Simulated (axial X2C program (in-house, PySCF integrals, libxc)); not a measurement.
**Photoelectron levels of LvS by EOM-IP-CCSD**

Computed with an in-house all-electron X2C program for linear molecules (integrals from PySCF): two-component X2C with atomic mean-field Coulomb and Gaunt terms, Gaussian nuclei, basis Lv dyall-cv3z, S dyall-av3z with contracted cores.

R = 2.531 Å (near the PBE0 minimum at charge 0 of the determinant lowest at the starting distance; the state shown can have its own minimum elsewhere).

Vertical ionisation energies of LvS to the states of LvS⁺:

| Ω of LvS⁺ | vertical IE (eV) | above lowest (cm⁻¹) | ionised spinor | one-hole weight |
| --- | --- | --- | --- | --- |
| 1/2 | 7.528 | 0 | 82% S pπ, 8% S pσ | 0.91 |
| 3/2 | 7.993 | 3750 | 78% S pπ, 18% Lv pπ | 0.92 |
| 1/2 | 8.858 | 10725 | 47% S pσ, 19% Lv pσ, 17% Lv pπ | 0.93 |

This point took 7.7 s on 1 thread of Arm Neoverse V2 (shared host).

Reference electrons by ω block (each with its −ω partner): 1/2: 37, 3/2: 19, 5/2: 8, 7/2: 2. 12 electrons of LvS correlated (inner shells frozen), 94 natural virtual spinors (a truncated set); levels can be off by some tenths of an eV. Roots sought by Ω: (1/2: 4, 3/2: 3, 5/2: 1); the list ends where they run out and leaves out roots under 60 % one-particle weight. The solver can skip a root, and states that need a further excitation, which the method places far too high, are missing though they may lie low or lowest. T1 of the reference 0.032 (Lee–Taylor). Number of frozen shells: Lv 6 s, 5 p, 4 d, 2 f; S 2 s, 1 p. Large amplitudes in the reference (orbital relaxation or multireference character) lower the reliability.
